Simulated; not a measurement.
The berkelium ion Bk1.25+, configuration [Rn] 5f8.75 7s1 (fractional occupations, a model configuration).

All-electron calculation, scalar-relativistic Kohn-Sham, r2SCAN, spin-unpolarised, spherical densities, finite nucleus; meta-GGA in the generalised Kohn-Sham scheme; Fermi nuclear charge, rms radius 5.82 fm (estimated from 0.836 A^(1/3) + 0.57 fm). Program: a radial shooting solver on a logarithmic mesh with Libxc functionals.

Energy parts (hartree):
| part | energy |
|---|---|
| total | -32051.5429 |
| kinetic | 38549.0141 |
| electron-nucleus | -81888.9324 |
| Hartree | 11808.1389 |
| exchange-correlation | -519.7634 |

Orbitals (lengths in bohr, moments of r in powers of bohr; <r^-3> diverges for s and p1/2; r(max) is where P^2 peaks):
orbital,occ.,eigenvalue (hartree),r(max),<r^-3>,<r>,<r^4>
1s,2,-4858.693,0.007358,-,0.01260,1.472e-07
2s,2,-929.0802,0.04442,-,0.05283,0.00001960
2p,6,-756.9656,0.03857,59730,0.04999,0.00001889
3s,2,-239.3789,0.1261,-,0.1364,0.0006881
3p,6,-192.0437,0.1302,14820,0.1419,0.0008569
3d,10,-154.1149,0.1069,1561,0.1295,0.0006682
4s,2,-63.42625,0.2802,-,0.2937,0.01351
4p,6,-47.94994,0.3018,4010,0.3184,0.01924
4d,10,-33.43639,0.3045,389.4,0.3296,0.02385
4f,14,-18.50536,0.2624,88.76,0.3215,0.02533
5s,2,-14.69123,0.5756,-,0.6032,0.2307
5p,6,-9.80791,0.6412,993.0,0.6806,0.3843
5d,10,-4.91324,0.7169,80.78,0.7896,0.7569
5f,8.75,-0.48296,0.8938,9.024,1.214,7.803
6s,2,-2.39623,1.215,-,1.332,5.685
6p,6,-1.24793,1.467,152.1,1.666,14.80
7s,1,-0.39745,3.156,-,3.570,298.9

The highest occupied level is 7s at -10.815 eV. Summed over all electrons, <r^2> = 68.25 bohr^2, which gives a Langevin (diamagnetic) susceptibility term of -54.1 x 10^-6 cm^3/mol. The electron density at the nucleus is 1.054e+07 e/bohr^3 (large components only).

Timing: the run behind this took 0.12 s (wall time) on one thread (processor not recorded).
